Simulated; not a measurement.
Ta0.5+, configuration [Xe] 4f14 5d3.5 6s1 (fractional occupations, a model configuration). Method: scalar-relativistic Kohn-Sham, BLYP, spin-unpolarised, spherical densities, finite nucleus; Fermi nuclear charge, rms radius 5.3507 fm; computed with a radial shooting solver on a logarithmic mesh with Libxc functionals.

Normalised radial functions P(r) = r R(r), r in bohr:

r,4p,5s,5p
0.001719,0.0105,0.0916,0.0039
0.002001,0.0136,0.1017,0.0050
0.00233,0.0175,0.1124,0.0065
0.002713,0.0226,0.1236,0.0084
0.003158,0.0290,0.1351,0.0108
0.003676,0.0373,0.1466,0.0138
0.004314,0.0485,0.1583,0.0180
0.005022,0.0620,0.1684,0.0230
0.005847,0.0791,0.1768,0.0293
0.006806,0.1004,0.1826,0.0373
0.007924,0.1270,0.1847,0.0471
0.009225,0.1596,0.1818,0.0592
0.01074,0.1990,0.1726,0.0739
0.0125,0.2461,0.1554,0.0913
0.01467,0.3040,0.1273,0.1128
0.01708,0.3666,0.0899,0.1359
0.01988,0.4348,0.0419,0.1611
0.02315,0.5056,-0.0159,0.1872
0.02695,0.5734,-0.0812,0.2122
0.03137,0.6303,-0.1493,0.2329
0.03652,0.6656,-0.2131,0.2454
0.04252,0.6659,-0.2631,0.2448
0.04989,0.6126,-0.2886,0.2239
0.05808,0.4974,-0.2752,0.1799
0.06762,0.3117,-0.2166,0.1096
0.07872,0.0587,-0.1111,0.0145
0.09164,-0.2422,0.0322,-0.0976
0.1067,-0.5523,0.1912,-0.2113
0.1242,-0.8141,0.3312,-0.3042
0.1446,-0.9598,0.4102,-0.3498
0.1697,-0.9195,0.3867,-0.3208
0.1975,-0.6619,0.2454,-0.2082
0.23,-0.2065,0.0063,-0.0234
0.2677,0.3730,-0.2732,0.1977
0.3116,0.9575,-0.5077,0.3976
0.3628,1.4161,-0.6096,0.5129
0.4224,1.6502,-0.5229,0.4947
0.4917,1.6297,-0.2494,0.3288
0.577,1.3846,0.1710,0.0254
0.6717,1.0387,0.5906,-0.3210
0.782,0.6853,0.9259,-0.6480
0.9104,0.3957,1.1072,-0.8900
1.06,0.1981,1.1149,-1.0078
1.234,0.0848,0.9785,-0.9953
1.436,0.0305,0.7584,-0.8771
1.672,0.0090,0.5211,-0.6966
1.962,0.0020,0.3075,-0.4901
2.284,0.0004,0.1630,-0.3156
2.659,0.0000,0.0750,-0.1821
3.096,0.0000,0.0295,-0.0932
3.604,0.0000,0.0097,-0.0417
4.196,0.0000,0.0026,-0.0160
4.885,0.0000,0.0005,-0.0051
5.687,0.0000,0.0001,-0.0013
6.673,0.0000,0.0000,-0.0003
7.769,0.0000,0.0000,0.0000
9.044,0.0000,0.0000,0.0000
10.53,0.0000,0.0000,0.0000

4p: eigenvalue -403.02 eV, 2 radial nodes at r = 0.0812, 0.243 bohr, <r> = 0.488 bohr, 90 % of the charge inside 0.709 bohr. 5s: eigenvalue -75.244 eV, 4 radial nodes at r = 0.0222, 0.0888, 0.231, 0.543 bohr, <r> = 1.10 bohr, 90 % of the charge inside 1.59 bohr. 5p: eigenvalue -41.738 eV, 3 radial nodes at r = 0.0804, 0.234, 0.584 bohr, <r> = 1.30 bohr, 90 % of the charge inside 1.91 bohr.

Cost: the run behind this took 0.15 s (wall time) on one thread (processor not recorded).
